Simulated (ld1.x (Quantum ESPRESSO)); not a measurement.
**Building the PAW potential for neodymium (PBE, fully relativistic).**

- Element: Nd
- Generator: ld1.x (Quantum ESPRESSO) 7.5
- Type: PAW
- Functional: PBE
- Relativity: fully relativistic
- Frozen core: [Kr] 4d10
- Valence charge: 14
- Reference configuration: 4f4 5s2 5p6 5d0 6s2 6p0
- Partial waves: 5s (bound): rcut 2.10, rcutus 2.65 bohr; 6s (bound): rcut 2.10, rcutus 2.65 bohr; 5p (bound): rcut 2.45, rcutus 2.80 bohr; 6p (bound, empty): rcut 2.45, rcutus 2.80 bohr; 5d (bound, empty): rcut 2.75, rcutus 3.45 bohr; 5d channel at 4.95 Ry: rcut 2.75, rcutus 3.45 bohr; 4f (bound): rcut 0.85, rcutus 1.00 bohr; 4f channel at 1 Ry: rcut 0.85, rcutus 1.00 bohr
- Local potential: all-electron potential smoothed inside 2.20 bohr (lloc = -1)
- Core correction: Bessel-smoothed model core inside 0.90 bohr
- Augmentation charge: PSQ, inside the norm-conserving radii

Open shells are filled in proportion to 2j + 1 (rel_dist='average').

All-electron outer shells of the reference configuration (PBE, scalar-relativistic, ld1.x):

```tsv
shell	level (eV)	outermost node (bohr)	outermost maximum (bohr)
4p	-225.97	0.32	0.59
4d	-116.67	0.29	0.62
5s	-40.46	0.72	1.32
5p	-22.09	0.77	1.50
6s	-3.50	1.77	3.78
5d	-1.92	0.88	2.24
4f	-1.75	–	0.67
6p	-1.23	2.14	5.04
```

**Question.** Does this generation succeed?

**Answer.** No. ld1.x (Quantum ESPRESSO) 7.5 stopped with "new_paw_hamiltonian: negative rho": the spherical valence density built from the smooth waves and the augmentation charge turned negative at some radius.

The run behind this lasted 0.46 s of wall time on one thread (processor not recorded).
